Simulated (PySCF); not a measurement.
Peak assignment

Geometry (Å), atoms numbered from 1 in this order:
```xyz
12

O    -2.4506    0.5651   -0.2304
C    -1.6291   -0.5207    0.0815
C    -0.1835   -0.1661    0.0048
N     0.3065    1.0260    0.1241
C     1.6637    0.8881    0.0130
C     1.9137   -0.4305   -0.1692
F     3.0306   -1.1150   -0.3291
O     0.7555   -1.1189   -0.1770
H    -2.0382    1.3684    0.1125
H    -1.8437   -0.8941    1.0989
H    -1.8531   -1.3243   -0.6268
H     2.3293    1.7214    0.0715
```

One conformer, no relativistic terms, no solvent, one averaged value for each set of equivalent atoms. Structure optimised with GFN2-xTB; σ from GIAO-PBE0/pcSseg-1; PySCF 2.14.

Chemical shifts δ = σref − σ; TMS for 13C, 1H, all at this level.

(1) Assign these signals to the numbered atoms. 13C{1H} NMR (computed): δ 169.3, 159.7, 107.4, 61.9.

(2) Assign these signals to the numbered atoms. 1H NMR (500 MHz, computed): δ 6.67 (m, 1H), 4.97 (s, 2H), 2.05 (br s, 1H).

Answers

(1) 
| δ (ppm) | atoms | environment | reason |
| --- | --- | --- | --- |
| 169.3 | C6 | aromatic carbon bearing fluorine | an ipso carbon deshielded by its heteroatom |
| 159.7 | C3 | substituted aromatic carbon next to the ring oxygen | – |
| 107.4 | C5 | aromatic CH next to a ring nitrogen | – |
| 61.9 | C2 | sp3 CH2 bonded to O, on an aromatic ring | deshielded by the electronegative neighbour |

(2) 
6.67 → H12, hydrogen on an aromatic CH next to a ring nitrogen: ring-current deshielding
4.97 → H10/H11, hydrogen on an sp3 CH2 bonded to O, on an aromatic ring: its carbon carries O, an electronegative neighbour
2.05 → H9, hydrogen on an alcohol oxygen: exchangeable; this is the value without hydrogen bonding to other molecules

Exchangeable OH/NH protons stand at their gas-phase positions; hydrogen bonding in a real sample shifts them, mostly to higher δ. Splittings by 19F in the carbon and heteronuclear signals aren't shown, as no couplings were computed. Shifts are as computed. Against solution values, carbons near 30 ppm lie about +3 ppm off and those near 130 ppm about +5 ppm. Of 1211 compounds with measured shifts, 218 miss one by over three times the rms of a fit or turn the order of signals round; such compounds aren't used in these exercises. Multiplicities follow the n + 1 count of equivalent neighbours, as no J values were calculated; m marks all less simple cases, F and P coupling included.

Run time: the PBE0/pcSseg-1 NMR shielding run behind this (12 atoms in its input) took 40 s of wall time on one thread of Intel Xeon at 2.7 GHz, with a peak memory of 0.72 GiB. The host was shared, so the time is rough.
